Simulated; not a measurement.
Reaction (ligand exchange at the Al–N bond): `C=C=C=[N][AlH2]` + `[NH2][AlH2]` → `[AlH2][NH][AlH2]` + `C=C=C=N`

Computed with an electronic-structure code on PBE0-D4/def2-TZVP structures; ΔE is electronic, products minus reactants. CCSD(T)/CBS adds triple-zeta CCSD(T) − MP2 to the extrapolated MP2 energy (def2 sets, frozen cores). This one scheme is used for every species. Functionals use def2-TZVPP. B3LYP here is the variant with VWN-RPA as its local correlation; programs differ in this. Each species was taken in one conformer, which may not be the lowest.

| level | ΔE (kcal/mol) | difference from CCSD(T)/CBS |
| --- | --- | --- |
| LDA (SPW92) | 5.8 | 2.1 |
| BLYP-D4 | 5.9 | 2.2 |
| r2SCAN-D4 | 5.2 | 1.5 |
| B97M-V | 5.4 | 1.7 |
| PBE0-D4 | 4.8 | 1.1 |
| B3LYP-D4 | 5.7 | 2.0 |
| r2SCANh-D4 | 5.2 | 1.5 |
| CAM-B3LYP-D4 | 5.3 | 1.6 |
| ωB97M-V | 3.8 | 0.1 |
| B2PLYP | 5.5 | 1.8 |
| BHLYP | 6.0 | 2.3 |
| CAM-B3LYP | 5.5 | 1.8 |
| MP2/def2-SVP | 5.0 | 1.3 |
| CCSD(T)/def2-SVP | 3.4 | -0.3 |
| HF/def2-QZVPP | 5.7 | 2.0 |
| CCSD/CBS(def2) | 3.8 | 0.1 |
| CCSD(T)/CBS | 3.7 | 0 |

Largest T1 diagnostic among the species: 0.016.

Leaving LDA and LC-ωPBE aside and taking each functional with its dispersion term where it has one, the values spread over 2.1 kcal/mol, from ωB97M-V to BLYP-D4.

CCSD(T)/CBS has its own doubt, a few kJ/mol and more with outer-core shells, so smaller differences from it don't rank the levels.

Wall times of runs on species here (6 to 9 atoms): CCSD(T)/def2-SVP single point (4 runs), 0.87 to 4.4 s each; B3LYP-D4/def2-TZVPP single point (4 runs), 2.2 to 5.5 s each; wB97M-V/def2-TZVPP single point (4 runs), 6.5 to 14 s each; CCSD(T)/def2-QZVPP single point, 77 s. They ran on 2 threads of various Arm Neoverse and Intel Xeon processors (where recorded). Some hosts were shared, so the times are rough. The program was a development build.
